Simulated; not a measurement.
Results of a calculation; reference values are marked as such.
All-electron atom: Cf28+ in [Xe] 4f14 5d2.

Code: a radial shooting solver on a logarithmic mesh with Libxc functionals. Model: non-relativistic Kohn-Sham, TPSS, spin-polarised, spherical densities, point nucleus; open shells are filled with parallel spins first (spin-orbit coupling, left out, can overturn this in heavy ions); meta-GGA in the generalised Kohn-Sham scheme; relativity is left out, which matters for an element this heavy.

Energy parts (eV):
| part | energy |
|---|---|
| total | -802836.20 |
| kinetic | 802717.72 |
| electron-nucleus | -1849915.57 |
| Hartree | 256636.01 |
| exchange-correlation | -12274.36 |

Orbitals (lengths in bohr, moments of r in powers of bohr; <r^-3> diverges for s and p1/2):
orbital,occ.,eigenvalue (eV),<r^2>,<r^-3>
1s down,1,-115374.8,0.0003176,-
1s up,1,-115374.8,0.0003176,-
2s up,1,-20900.52,0.004852,-
2s down,1,-20899.74,0.004852,-
2p up,3,-20284.91,0.003558,34270
2p down,3,-20284.33,0.003558,34270
3s up,1,-5935.801,0.02889,-
3s down,1,-5935.523,0.02889,-
3p up,3,-5631.968,0.02627,7885
3p down,3,-5631.681,0.02627,7885
3d up,5,-5067.383,0.01975,1446
3d down,5,-5066.841,0.01975,1446
4s up,1,-2083.150,0.1253,-
4s down,1,-2082.820,0.1252,-
4p up,3,-1939.153,0.1246,2135
4p down,3,-1938.719,0.1246,2134
4d up,5,-1671.060,0.1209,364.4
4d down,5,-1670.394,0.1209,364.4
4f up,7,-1298.906,0.1074,98.40
4f down,7,-1298.146,0.1073,98.46
5s up,1,-967.5680,0.4468,-
5s down,1,-963.4706,0.4465,-
5p up,3,-904.6770,0.4658,660.3
5p down,3,-900.5756,0.4657,662.1
5d up,2,-790.8150,0.5058,107.1
5d down,0,-786.7827,0.5063,107.2
6s up,0,-558.7520,1.234,-
6s down,0,-557.1134,1.237,-
6p up,0,-528.5447,1.304,283.5
6p down,0,-526.9631,1.306,282.9

The highest occupied level is 5d up at -790.81 eV. The spin density at the nucleus is -3.571 e/bohr^3 (1s -0.021, 2s -1.230, 3s -1.072, 4s 1.043, 5s -2.291). For comparison, the ionisation energy in NIST's Atomic Spectra Database is 814 eV (theoretical). In exact Kohn-Sham theory the highest level is minus the ionisation energy, but local and semilocal functionals leave it too shallow, through self-interaction and a potential that decays too fast; potentials with the right tail come closer. Virial ratio -V/T = 2.00015. Spin moment in Bohr magnetons: 2.

Timing: the run behind this took 0.18 s on one thread (processor not recorded).
